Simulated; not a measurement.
Reactions of FH2InSe, SMILES `[F][InH][SeH]`.

Isolated molecules relaxed with PBE0-D4/def2-TZVP; ΔE leaves out vibrations. CBS: MP2 limit from def2 TZ/QZ plus the TZ coupled-cluster correction, frozen cores. This one scheme is used for every species. Functionals use def2-TZVPP. Elements past krypton have def2 core potentials. For Ge, In, Se outer-core shells are correlated without core-valence functions, which leaves a few kJ/mol of doubt a bond. Scalar relativity is left out up to krypton. Each species was taken in one conformer, which may not be the lowest.

| reaction | PBE-D4 (eV) | CCSD/CBS(def2) (eV) | ωB97M-V (eV) | B2PLYP (eV) | CCSD(T)/CBS(def2) (eV) |
| --- | --- | --- | --- | --- | --- |
| `[F][InH][SeH]` + `OBOCO` → `OCOB[SeH]` + `[OH][InH][F]` | 1.58 | 1.66 | 1.71 | 1.68 | 1.61 |
| `[F][InH][SeH]` + `[Cl][GeH2][Cl]` → `[Cl][GeH]([Cl])[SeH]` + `[F][InH2]` | 0.49 | 0.60 | 0.52 | 0.57 | 0.58 |
| `[F][InH][SeH]` + `C[SiH]1N=C[SiH2]O1` → `[CH3][In]([F])[SeH]` + `C1=N[SiH2]O[SiH2]1` | 0.25 | 0.20 | 0.27 | 0.19 | 0.19 |
| `[F][InH][SeH]` + H–F → `[F][InH][F]` + H₂Se | 0.56 | 0.61 | 0.53 | 0.52 | 0.61 |
| `[F][InH][SeH]` + `C=[CH][AlH][NH2]` → `[NH2][AlH][SeH]` + `C=[CH][InH][F]` | 0.06 | 0.02 | 0.05 | 0.06 | 0.02 |
| `[F][InH][SeH]` + `BOCO` → `OCOB[SeH]` + `[F][InH2]` | 0.45 | 0.58 | 0.51 | 0.57 | 0.55 |
| `[F][InH][SeH]` + `CO[SiH2]F` → `F[SiH2]OC[SeH]` + `[F][InH2]` | 1.49 | 1.64 | 1.55 | 1.62 | 1.62 |

Largest T1 diagnostic: 0.017, for `[OH][InH][F]`.

Wall-clock times of runs on species here (2 to 13 atoms): PBE-D4/def2-TZVPP single point (19 runs), 0.2 to 8 s each on 2 to 4 threads, plus one NVIDIA H100 GPU for one of the runs; PBE0-D4/def2-TZVP vibrational analysis (15 runs), 1.2 s to 4.8 min each on 2 to 4 threads. They ran on various AMD EPYC, Arm Neoverse and Intel Xeon processors (where recorded). Some hosts and some GPUs were shared, and the program was a development build.
